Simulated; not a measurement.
No+, 101 electrons, occupied as [Xe] 4f14 5d10 5f14 6s1 6p6 7s1 6d1 (not the ground configuration).

Calculated with a radial shooting solver on a logarithmic mesh with Libxc functionals: scalar-relativistic Kohn-Sham, SCAN, spin-polarised, spherical densities, finite nucleus; open shells are filled with parallel spins first (spin-orbit coupling, left out, can overturn this in heavy ions); meta-GGA in the generalised Kohn-Sham scheme; Fermi nuclear charge, rms radius 5.9 fm (estimated from 0.836 A^(1/3) + 0.57 fm).

Energy parts (hartree):
| part | energy |
|---|---|
| total | -36544.4102 |
| kinetic | 45163.3726 |
| electron-nucleus | -94504.1067 |
| Hartree | 13368.8842 |
| exchange-correlation | -572.5603 |

Orbitals (lengths in bohr, moments of r in powers of bohr):
| orbital | occ. | eigenvalue (hartree) | <r^2> |
|---|---|---|---|
| 1s up | 1 | -5516.125 | 0.0001927 |
| 1s down | 1 | -5516.119 | 0.0001927 |
| 2s up | 1 | -1076.549 | 0.002835 |
| 2s down | 1 | -1076.546 | 0.002835 |
| 2p up | 3 | -856.8610 | 0.002706 |
| 2p down | 3 | -856.8572 | 0.002706 |
| 3s up | 1 | -281.2998 | 0.01822 |
| 3s down | 1 | -281.2982 | 0.01822 |
| 3p up | 3 | -221.5356 | 0.02050 |
| 3p down | 3 | -221.5339 | 0.02050 |
| 3d up | 5 | -177.6661 | 0.01729 |
| 3d down | 5 | -177.6633 | 0.01729 |
| 4s up | 1 | -76.32333 | 0.08233 |
| 4s down | 1 | -76.32009 | 0.08233 |
| 4p up | 3 | -56.84673 | 0.09917 |
| 4p down | 3 | -56.84333 | 0.09917 |
| 4d up | 5 | -40.04646 | 0.1073 |
| 4d down | 5 | -40.04133 | 0.1072 |
| 4f up | 7 | -23.32488 | 0.1006 |
| 4f down | 7 | -23.31889 | 0.1006 |
| 5s down | 1 | -17.96906 | 0.3342 |
| 5s up | 1 | -17.96275 | 0.3337 |
| 5p down | 3 | -11.72037 | 0.4329 |
| 5p up | 3 | -11.70824 | 0.4321 |
| 5d down | 5 | -5.90052 | 0.5808 |
| 5d up | 5 | -5.89175 | 0.5792 |
| 6s up | 1 | -2.73951 | 1.638 |
| 6p up | 3 | -1.34699 | 2.730 |
| 6p down | 3 | -1.33276 | 2.611 |
| 5f up | 7 | -0.63473 | 1.310 |
| 5f down | 7 | -0.62270 | 1.273 |
| 7s up | 1 | -0.43261 | 11.39 |
| 6d up | 1 | -0.30394 | 8.256 |

The highest occupied level is 6d up at -8.271 eV. Summed over all electrons, <r^2> = 68.04 bohr^2, which gives a Langevin (diamagnetic) susceptibility term of -53.9 x 10^-6 cm^3/mol. The density falls to 0.001 e/bohr^3 at r = 4.42 bohr. Spin moment in Bohr magnetons: 3. The spin density at the nucleus is 4619 e/bohr^3 (1s 14, 2s 5, 3s 9, 4s 8, 5s 43, 6s 4045, 7s 495).

Empty levels of this run are not shown, since the potential may be unsettled where no density lies.

The calculation behind this took 0.32 s of wall time on one thread (processor not recorded).
